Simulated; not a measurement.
The numbers below are computed, except where a source is named.
Neutral cerium, 58 electrons, occupied as [Xe] 4f1 5d1 6s1.5 6p0.5 (fractional occupations, a model configuration). Level of theory: scalar-relativistic Kohn-Sham, r2SCAN, spin-polarised, spherical densities, finite nucleus; open shells are filled with parallel spins first (spin-orbit coupling, left out, can overturn this in heavy ions); meta-GGA in the generalised Kohn-Sham scheme; Fermi nuclear charge, rms radius 4.8771 fm (a radial shooting solver on a logarithmic mesh with Libxc functionals).

Local quantities along the radius. ELF = 1/(1 + alpha^2) is the electron localisation function; alpha = (tau - tau_W)/tau_unif compares the Pauli kinetic energy density with that of the uniform gas (summed over spins); 4 pi r^2 rho is in e/bohr. tau is taken from the large components.

r (bohr)	ELF	alpha	4 pi r^2 rho
0.001635	0.999	0.02488	6.274
0.002233	0.999	0.02678	10.30
0.003076	0.999	0.03036	16.67
0.004202	0.999	0.03648	25.74
0.00574	0.998	0.04738	37.88
0.007905	0.995	0.06872	52.66
0.0108	0.988	0.1124	66.54
0.01487	0.954	0.2187	75.39
0.02032	0.810	0.4850	75.04
0.02776	0.470	1.062	68.76
0.03823	0.326	1.438	68.72
0.05222	0.540	0.9232	84.00
0.07192	0.744	0.5866	99.89
0.09825	0.621	0.7817	90.65
0.1342	0.333	1.415	73.62
0.1848	0.568	0.8717	82.67
0.2525	0.758	0.5656	79.66
0.3478	0.355	1.349	41.97
0.4751	0.354	1.351	32.07
0.6491	0.761	0.5601	35.54
0.8939	0.478	1.045	19.15
1.221	0.312	1.486	9.683
1.682	0.712	0.6360	6.895
2.297	0.475	1.052	3.079
3.139	0.146	2.416	1.125
4.322	0.480	1.042	0.6715
5.905	0.590	0.8344	0.3127
8.132	0.198	2.010	0.06681
11.11	0.012	9.185	0.006410
15.18	0.000	56.54	0.0002619

On this mesh the ELF has minima near r = 0.038, 0.13, 0.40, 1.0, 3.1 bohr, which separate the shells, and maxima near 0.072 (0.74), 0.25 (0.76), 0.65 (0.76), 1.7 (0.71), 5.0 (0.61).

Run time: the calculation behind this took 0.31 s of wall time on one thread (processor not recorded).
